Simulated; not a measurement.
The gradient vanishes at this geometry of [C2H7Si]+ (point group Cs).

```xyz
10

C     -1.1057     0.8932     0.8058
Si     0.4464    -0.0008     0.4673
C      0.7924    -0.8740    -1.0935
H     -1.2596     1.6634     0.0394
H     -1.9527     0.2012     0.7141
H     -1.1170     1.3535     1.7934
H      1.4959    -0.0335     1.5000
H      1.7066    -0.4611    -1.5398
H     -0.0243    -0.8161    -1.8124
H      1.0178    -1.9257    -0.8741
```
Charge +1, spin multiplicity 1.

A frequency calculation with B3LYP (VWN5)/def2-TZVP, restricted as run follows. What does it show?

First-order saddle, 67i cm⁻¹. Modes (cm⁻¹): 67i, 70, 220, 415, 630, 637 (the lowest ones). The lowest imaginary mode moves mainly H5, H4, H6. Stepping along it and relaxing lowers the energy by 0.74 kJ/mol: the bonds are kept (that point against this one: another conformation, C–Si–C–H torsions 1/2/120/122/124/125° against 0/58/122/123/180°), and the point group is then C2, close to C2v (minimum).
